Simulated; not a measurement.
Neutral seaborgium, 106 electrons, occupied as [Rn] 5f14 6d4 7s2. All-electron calculation, scalar-relativistic Kohn-Sham, LDA (Slater exchange, Perdew-Wang correlation), spin-unpolarised, spherical densities, finite nucleus; Fermi nuclear charge, rms radius 5.97 fm (estimated from 0.836 A^(1/3) + 0.57 fm). Program: a radial shooting solver on a logarithmic mesh with Libxc functionals.

Normalised radial functions P(r) = r R(r), r in bohr:

r	5d
0.001675	0.0002
0.002685	0.0008
0.004304	0.0027
0.0069	0.0088
0.01106	0.0282
0.01774	0.0839
0.02843	0.2190
0.04558	0.4544
0.07308	0.6083
0.1172	0.1809
0.1893	-0.7359
0.3035	-0.3794
0.4866	1.1838
0.7802	1.1992
1.251	0.3163
2.005	0.0216
3.215	0.0002
5.154	0.0000
8.263	0.0000

5d: eigenvalue -193.13 eV, 2 radial nodes at r = 0.129, 0.341 bohr, <r> = 0.662 bohr, 90 % of the charge inside 0.957 bohr.

Cost: the calculation behind this took 1.4 s (wall time) on one thread (processor not recorded).
